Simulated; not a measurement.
Ideal-gas functions of `C[Se][SiH](F)Cl` at 500 K and 1 bar, from a frequency run at PBE0-D4/def2-TZVP.

Molar mass 177.54 g/mol, point group C1 (symmetry number 1), electronic degeneracy 1, moments of inertia 174.963, 393.611, 523.993 u Å². Harmonic wavenumbers (cm⁻¹, unscaled): 42, 98, 114, 171, 215, 275, 426, 567, 605, 790, 812, 915, 922, 931, 1310, 1463, 1469, 2257, 3081, 3183, 3190.

Use S(trans) = R[1.5 ln M + 2.5 ln T − 1.1517]; rotational temperatures θ = 24.2544 K / I; S(rot) = R[ln(√π/σ · √(T³/θAθBθC)) + 1.5]; for each mode x = 1.438777 ν̃/T, S = R[x/(eˣ − 1) − ln(1 − e⁻ˣ)] and H = RT x/(eˣ − 1); 1 cm⁻¹ = 0.0119627 kJ/mol; R = 8.31446 J/(mol·K).

Task: By hand: the entropy, in J/(mol·K).

Result: Translation 184.2. Rotation: θ = 0.1386, 0.0616, 0.0463 K, giving 127.3. Vibration, mode by mode: 25.89, 18.87, 17.62, 14.29, 12.44, 10.47, 7.12, 5.11, 4.68, 3.07, 2.92, 2.32, 2.28, 2.23, 0.93, 0.65, 0.64, 0.09, 0.01, 0.01, 0.01, in all 131.7. Electronic 0.0. Sum 443.2 J/(mol·K).

Task: By hand: H − E and G − E in kJ/mol, counted from the electronic energy.

Result: Zero-point energy ½ × 22836 × 0.0119627 = 136.6; thermal vibration 30.9; translation, rotation and pV give 4 RT = 16.6. H − E = 184.1 kJ/mol, and G − E = 184.1 − 500 × 443.2/1000 = -37.5 kJ/mol.

Vibration gives 30 % of the entropy, 62.4 J/(mol·K) of it from the modes under 150 cm⁻¹: soft modes count most, and the harmonic formula is weakest for them. The sum counts one conformer and one mirror image; others add a mixing term.

Wall-clock times of runs on this molecule (9 atoms): PBE0-D4/def2-TZVP relaxation, 99 s; PBE0-D4/def2-TZVP vibrational analysis, 5.1 min. They ran on 4 threads (processor not recorded). The program was a development build.
